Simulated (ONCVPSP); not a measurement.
**How hard is this zirconium (Zr) ONCV potential?**

```json
{"Element": "Zr (Z = 40)", "Generator": "ONCVPSP 4.0.1", "Type": "optimised norm-conserving Vanderbilt (ONCV)", "Functional": "PBEsol", "Relativity": "scalar-relativistic", "Frozen core": "[Kr]", "Valence charge": "4", "Reference configuration": "4d3 5s1", "Partial waves": "5s: rc 3.20 bohr, ncon 4, nbas 9, qcut 1.7 1/bohr, 2 projectors, debl 1.2 Ha; p scattering state at 0.13 Ha: rc 2.80 bohr, ncon 5, nbas 8, qcut 2.9 1/bohr, 1 projector; 4d: rc 2.65 bohr, ncon 3, nbas 7, qcut 6.9 1/bohr, 2 projectors, debl 2.6 Ha", "Local potential": "polynomial inside 1.90 bohr (lpopt 5, dvloc0 5 Ha)", "Core correction": "Teter function, fcfact 3.25, rcfact 1.4"}
```

For each optimised wave give the share of its norm inside rc, the residual kinetic energy above qcut (Ha) and the cutoffs (Ha) for errors of 10, 1, 0.1 and 0.01 mHa per electron.

```json
{"wave": "5s", "norm inside rc": "0.351", "residual KE": "3.2e-03", "10 mHa": "0.9", "1 mHa": "3.4", "0.1 mHa": "19.6", "0.01 mHa": "23.7"}
{"wave": "s projector 2", "norm inside rc": "0.167", "residual KE": "1.4e-01", "10 mHa": "3.7", "1 mHa": "13.0", "0.1 mHa": "26.8", "0.01 mHa": "30.2"}
{"wave": "p projector 1", "norm inside rc": "0.261", "residual KE": "1.8e-02", "10 mHa": "6.1", "1 mHa": "21.8", "0.1 mHa": "25.5", "0.01 mHa": "29.0"}
{"wave": "4d", "norm inside rc": "0.640", "residual KE": "2.5e-09", "10 mHa": "9.0", "1 mHa": "12.3", "0.1 mHa": "15.0", "0.01 mHa": "17.2"}
{"wave": "d projector 2", "norm inside rc": "0.204", "residual KE": "4.2e-08", "10 mHa": "11.8", "1 mHa": "15.0", "0.1 mHa": "17.8", "0.01 mHa": "19.9"}
```

The occupied waves need 12 Ha and 20 Ha for 1 and 0.1 mHa. 1 of 4 tests not solved or not reliable.

The ONCVPSP run behind this took 3.2 s (wall time) on one thread (processor not recorded).
